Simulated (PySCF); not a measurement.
Cl4Zr, charge +2, triplet, at a GFN2-xTB geometry of the parent state (such geometries of metal compounds can be far from the true shape) (the multiplicity is a formal guess) (core potentials on Zr); DF-B3LYP/def2-SV(P) in PySCF.

Input for PySCF:
```python
from pyscf import gto, scf, dft

mol = gto.M(
    atom='''
Zr    0.000000   -0.000000   -0.000000
Cl    1.861245   -0.584673   -1.272201
Cl    0.668813    0.481947    2.178299
Cl   -1.019449    1.875283   -0.931992
Cl   -1.510609   -1.772557    0.025893
''',
    basis='def2-sv(p)',
    ecp={'Zr': 'def2-sv(p)'},
    charge=2,
    spin=2,
    verbose=4,
)

mf = dft.UKS(mol)
mf.xc = 'b3lyp'
mf = mf.density_fit(auxbasis='def2-universal-jkfit')
mf.kernel()
mf.analyze()
```

Output, abridged:

```
PySCF version 2.14.0

[INPUT] verbose = 4
[INPUT] num. atoms = 5
[INPUT] num. electrons = 78
[INPUT] charge = 2
[INPUT] spin (= nelec alpha-beta = 2S) = 2
[INPUT] symmetry False subgroup None
[INPUT] Mole.unit = angstrom
[INPUT] Symbol           X                Y                Z      unit          X                Y                Z       unit  Magmom
[...]
nuclear repulsion = 426.658341612695
number of shells = 42
number of NR pGTOs = 194
number of NR cGTOs = 96
basis = def2-sv(p)
ecp = {'Zr': 'def2-sv(p)'}

******** <class 'pyscf.df.df_jk.DFUKS'> ********
method = DFUKS
initial guess = minao
damping factor = 0
level_shift factor = 0
DIIS = <class 'pyscf.scf.diis.CDIIS'>
diis_start_cycle = 1
diis_space = 8
diis_damp = 0
SCF conv_tol = 1e-09
SCF conv_tol_grad = None
SCF max_cycles = 50
direct_scf = False
number electrons alpha = 40  beta = 38
XC library pyscf.dft.libxc version 7.1.2
    S. Lehtola, C. Steigemann, M. J. T. Oliveira, and M. A. L. Marques,  SoftwareX 7, 1–5 (2018)
XC functionals = b3lyp
    P. J. Stephens, F. J. Devlin, C. F. Chabalowski, and M. J. Frisch,  J. Phys. Chem. 98, 11623 (1994)
radial grids:
    Treutler-Ahlrichs [JCP 102, 346 (1995); DOI:10.1063/1.469408] (M4) radial grids

becke partition: Becke, JCP 88, 2547 (1988); DOI:10.1063/1.454033
pruning grids: <function nwchem_prune>
grids dens level: 3
symmetrized grids: False
atomic radii adjust function: <function treutler_atomic_radii_adjust>
small_rho_cutoff = 0
Set gradient conv threshold to 3.16228e-05
tot grids = 97912
******** <class 'pyscf.df.df.DF'> ********
auxbasis = def2-universal-jkfit
init E= -1881.72020772271

cycle= 1 E= -1886.05574884465  delta_E= -4.34  |g|= 1.04  |ddm|=  3.2
cycle= 2 E= -1885.40599178434  delta_E= 0.65  |g|= 1.31  |ddm|= 2.65
cycle= 3 E= -1886.43208879379  delta_E= -1.03  |g|= 0.484  |ddm|= 2.01
cycle= 4 E= -1886.41541158109  delta_E= 0.0167  |g|= 0.505  |ddm|= 1.31
cycle= 5 E= -1886.61652973716  delta_E= -0.201  |g|= 0.126  |ddm|= 0.803
cycle= 6 E= -1886.60578590162  delta_E= 0.0107  |g|= 0.17  |ddm|= 0.425
cycle= 7 E= -1886.62866925519  delta_E= -0.0229  |g|= 0.0356  |ddm|= 0.267
cycle= 8 E= -1886.62949441443  delta_E= -0.000825  |g|= 0.0163  |ddm|= 0.0786
cycle= 9 E= -1886.62977908452  delta_E= -0.000285  |g|= 0.00421  |ddm|= 0.0381
cycle= 10 E= -1886.62985290774  delta_E= -7.38e-05  |g|= 0.00326  |ddm|= 0.0244
cycle= 11 E= -1886.62992539457  delta_E= -7.25e-05  |g|= 0.00273  |ddm|= 0.0264
[...]
SCF not converged.
Total Energy =                       -1886.629554601975769
[...]
spin_pop of  1 Cl 3pz       0.15002
spin_pop of  1 Cl 4px       0.00007
spin_pop of  1 Cl 4py       0.00034
spin_pop of  1 Cl 4pz      -0.00000
spin_pop of  1 Cl 3dxy      0.00003
spin_pop of  1 Cl 3dyz      0.00017
spin_pop of  1 Cl 3dz^2    -0.00006
spin_pop of  1 Cl 3dxz     -0.00004
spin_pop of  1 Cl 3dx2-y2    0.00006
spin_pop of  2 Cl 1s       -0.00000
spin_pop of  2 Cl 2s       -0.00000
spin_pop of  2 Cl 3s        0.00128
spin_pop of  2 Cl 4s       -0.00024
spin_pop of  2 Cl 2px       0.00001
spin_pop of  2 Cl 2py       0.00001
spin_pop of  2 Cl 2pz       0.00000
spin_pop of  2 Cl 3px       0.21962
spin_pop of  2 Cl 3py       0.25518
spin_pop of  2 Cl 3pz       0.03462
spin_pop of  2 Cl 4px       0.00005
spin_pop of  2 Cl 4py       0.00009
spin_pop of  2 Cl 4pz       0.00010
spin_pop of  2 Cl 3dxy     -0.00001
spin_pop of  2 Cl 3dyz     -0.00021
spin_pop of  2 Cl 3dz^2    -0.00008
spin_pop of  2 Cl 3dxz     -0.00024
spin_pop of  2 Cl 3dx2-y2   -0.00003
spin_pop of  3 Cl 1s       -0.00000
spin_pop of  3 Cl 2s       -0.00000
spin_pop of  3 Cl 3s        0.00159
spin_pop of  3 Cl 4s       -0.00007
spin_pop of  3 Cl 2px       0.00001
spin_pop of  3 Cl 2py       0.00001
spin_pop of  3 Cl 2pz       0.00001
spin_pop of  3 Cl 3px       0.24138
spin_pop of  3 Cl 3py       0.19931
spin_pop of  3 Cl 3pz       0.13734
spin_pop of  3 Cl 4px       0.00021
spin_pop of  3 Cl 4py       0.00011
spin_pop of  3 Cl 4pz      -0.00005
spin_pop of  3 Cl 3dxy     -0.00003
spin_pop of  3 Cl 3dyz     -0.00002
spin_pop of  3 Cl 3dz^2    -0.00003
spin_pop of  3 Cl 3dxz      0.00011
spin_pop of  3 Cl 3dx2-y2    0.00011
spin_pop of  4 Cl 1s       -0.00000
spin_pop of  4 Cl 2s       -0.00000
spin_pop of  4 Cl 3s        0.00187
spin_pop of  4 Cl 4s       -0.00023
spin_pop of  4 Cl 2px       0.00001
spin_pop of  4 Cl 2py       0.00001
spin_pop of  4 Cl 2pz       0.00001
spin_pop of  4 Cl 3px       0.15989
spin_pop of  4 Cl 3py       0.11436
spin_pop of  4 Cl 3pz       0.23732
spin_pop of  4 Cl 4px       0.00015
spin_pop of  4 Cl 4py       0.00014
spin_pop of  4 Cl 4pz       0.00005
spin_pop of  4 Cl 3dxy     -0.00005
spin_pop of  4 Cl 3dyz     -0.00030
spin_pop of  4 Cl 3dz^2    -0.00003
spin_pop of  4 Cl 3dxz     -0.00025
spin_pop of  4 Cl 3dx2-y2   -0.00042
In total            40.00000 | 38.00000

WARN: System has nonzero charge 2; the dipole moment is origin-dependent.
Location of origin: [0. 0. 0.]

Dipole moment(X, Y, Z, Debye):  0.07192,  0.13230, -0.31708
```

Convergence was not reached.
